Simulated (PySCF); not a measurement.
**Correlation energy of Zr⁺ (zirconium, charge +1)**

[Kr] 4d2 5s1, high-spin 4F determinant. Calculation: PySCF 2.14, in x2c-TZVPPall (8s6p6d2f1g, 79 functions); scalar relativity by spin-free X2C-1e. Frozen: [Ar] 3d10; 11 electrons correlated.

```
  level  correlation energy (mhartree)
   CCSD                        -242.47
    (T)                          -5.62
CCSD(T)                        -248.09
```

Diagnostics: T1 = 0.0087, D1 = 0.0342, largest double amplitude 0.025.

Cost of the coupled-cluster step: roughly 14 core-seconds, for 11 correlated electrons.

This basis was not built for core-valence correlation, so the inner-shell part is incomplete.
